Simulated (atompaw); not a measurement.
**Building the PAW (atompaw) potential for boron (PBE, scalar-relativistic).**

```
Element                 : B (Z = 5)
Generator               : atompaw 4.2.0.5
Type                    : PAW
Functional              : PBE
Relativity              : scalar-relativistic
Frozen core             : [He]
Valence charge          : 3
Reference configuration : 2s2 2p1
Partial waves           : 2s (bound); 2s channel at 0.05 Ry; 2p (bound); 2p channel at 2.55 Ry; 3d channel at -0.1 Ry
Local potential         : troulliermartins scheme with l = 3 at -0.5 Ry, radius 2.80 bohr
Core correction         : smooth core density matched at 3.00 bohr
Augmentation charge     : sinc compensation charge, radius 2.60 bohr; PAW radius 3.00 bohr; waves and projectors: bloechl
```

All-electron outer shells of the reference configuration (PBE, scalar-relativistic, ld1.x):

| shell | level (eV) | outermost node (bohr) | outermost maximum (bohr) |
| --- | --- | --- | --- |
| 1s | -180.59 | – | 0.21 |
| 2s | -9.44 | 0.46 | 1.52 |
| 2p | -3.61 | – | 1.57 |

Results:

| Quantity | Value |
| --- | --- |
| Cutoffs needed | 8 Ry and 12 Ry (the cutoffs (Ry, on a coarse ladder) from which the occupation-weighted sum of valence levels, in a spherical-Bessel basis at the reference potential, stays within 10 and 1 mRy of its value at 400 Ry) |
| Ghost test | no extra level below or beside the all-electron valence levels (s, p, d, f tested) (spherical-Bessel basis up to 400 Ry, 20 bohr box) |
| Lowest eigenvalue of the overlap operator | 0.69 (s channel) |
| Overlap eigenvalues printed by atompaw (projector basis) | 0.105, 0.405, 1.09, 4.3, 6.82 |
| Share of each valence orbital outside the PAW sphere | 2s 11 %, 2p 23 % |

Generation and tests took about 0.7 s on one core of a shared server CPU.
